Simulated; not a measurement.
Reactions of `O[SiH2][AsH2]`.

Computed with an electronic-structure code on PBE0-D4/def2-TZVP structures; ΔE is electronic, products minus reactants. CBS: MP2 limit from def2 TZ/QZ plus the TZ coupled-cluster correction, frozen cores. This one scheme is used for every species. Open shells (•) are unrestricted, without spin–orbit coupling. For As outer-core shells are correlated without core-valence functions, which leaves a few kJ/mol of doubt a bond. Scalar relativity is left out up to krypton. One conformer a species, not always the lowest.

```csv
reaction,CCSD(T)/CBS(def2) (kJ/mol)
`O[SiH2][AsH2]` + `C=CC(Cl)OC` → `C=C[SiH2][AsH2]` + `COC(O)Cl`,114
`O[SiH2][AsH2]` + CH₃SH → `CS[SiH2]O` + `[AsH3]`,?
`O[SiH2][AsH2]` + `COC1=NC1` → `O[SiH2]C1=NC1` + `CO[AsH2]`,8
`O[SiH2][AsH2]` + `C[SiH3]` → `C[SiH2][SiH2][AsH2]` + H₂O,?
`O[SiH2][AsH2]` + CH₃OH → `CO[AsH2]` + `O[SiH3]`,?
`O[SiH2][AsH2]` + `CN[SiH3]` → `CN([SiH3])[AsH2]` + `O[SiH3]`,59
`O[SiH2][AsH2]` → `[AsH2]`• + `O[SiH2]`•,299
`O[SiH2][AsH2]` → `O[AsH2]` + `[SiH2]`,387
`O[SiH2][AsH2]` + H₂ → `[SiH3][AsH2]` + H₂O,61
`O[SiH2][AsH2]` + `C=C` → `C=C[SiH2][AsH2]` + H₂O,78
```

Q: Fill in the missing values. (An estimate is asked.)

A: Computed: `O[SiH2][AsH2]` + CH₃SH → `CS[SiH2]O` + `[AsH3]`: -43.3 kJ/mol; `O[SiH2][AsH2]` + `C[SiH3]` → `C[SiH2][SiH2][AsH2]` + H₂O: +74.9 kJ/mol; `O[SiH2][AsH2]` + CH₃OH → `CO[AsH2]` + `O[SiH3]`: +53.7 kJ/mol.

Largest T1 diagnostic: 0.015, for `O[SiH2]`•.

Wall-clock times of runs on species here (2 to 13 atoms): PBE0-D4/def2-TZVP relaxation (24 runs), 0.15 to 52 s each on 2 to 4 threads, plus one NVIDIA H100 GPU for one of the runs; PBE0-D4/def2-TZVP vibrational analysis (19 runs), 0.15 s to 3 min each on 2 to 4 threads. They ran on various AMD EPYC, Arm Neoverse and Intel Xeon processors (where recorded). Some hosts and some GPUs were shared, so the times are rough. The program was a development build.
